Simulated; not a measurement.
Reactions of `F[SiH2][GaH2]`.

Gas-phase electronic energies from the program, PBE0-D4/def2-TZVP geometries. CCSD(T)/CBS adds triple-zeta CCSD(T) − MP2 to the extrapolated MP2 energy (def2 sets, frozen cores). This one scheme is used for every species, atoms too. Functionals use def2-TZVPP. No spin–orbit coupling; open shells (•) take unrestricted orbitals. Spin–orbit coupling would lower the free atoms: a little for F, Si; clearly for Ga. Bonds to Ga are less sure, by a few kJ/mol each and by 10 to 20 or more in all where they break to atoms, as the def2 sets lack core-valence functions. Scalar relativity is left out up to krypton. One conformer a species, not always the lowest.

| reaction | CCSD(T)/CBS(def2) (eV) |
| --- | --- |
| `F[SiH2][GaH2]` + H₂S → `S[SiH2][GaH2]` + H–F | 0.61 |
| `F[SiH2][GaH2]` + `CCl` → `F[SiH2]Cl` + `[CH3][GaH2]` | -1.67 |
| `F[SiH2][GaH2]` + `NBO` → `NBO[SiH2]F` + `[GaH3]` | -1.12 |
| `F[SiH2][GaH2]` + CH₃OH → `CO[SiH2]F` + `[GaH3]` | ? |
| `F[SiH2][GaH2]` + `N=CO` → `O/C=[N]/[GaH2]` + `F[SiH3]` | -0.37 |
| `F[SiH2][GaH2]` + `N[SiH3]` → `F[SiH2]N[SiH3]` + `[GaH3]` | -0.78 |
| `F[SiH2][GaH2]` → `[GaH2]`• + `F[SiH2]`• | ? |
| `F[SiH2][GaH2]` → F• + Ga• + 4 H• + Si• | 20.39 |
| `F[SiH2][GaH2]` → `[F][GaH2]` + `[SiH2]` | ? |

Q: Fill in the missing values. (Best estimate.)

A: Computed: `F[SiH2][GaH2]` + CH₃OH → `CO[SiH2]F` + `[GaH3]`: -1.11 eV; `F[SiH2][GaH2]` → `[GaH2]`• + `F[SiH2]`•: +3.25 eV; `F[SiH2][GaH2]` → `[F][GaH2]` + `[SiH2]`: +2.80 eV.

Largest T1 diagnostic: 0.016, for `O/C=[N]/[GaH2]`.

Wall-clock times of runs on species here (2 to 10 atoms): PBE0-D4/def2-TZVPP single point (21 runs), 0.15 to 4.1 s each on 2 to 4 threads; PBE0-D4/def2-TZVP vibrational analysis (19 runs), 0.9 s to 2.1 min each on 2 to 4 threads, plus one NVIDIA H100 GPU for one of the runs. They ran on various AMD EPYC, Arm Neoverse and Intel Xeon processors (where recorded). Some hosts and some GPUs were shared with other jobs. The program was a development build.
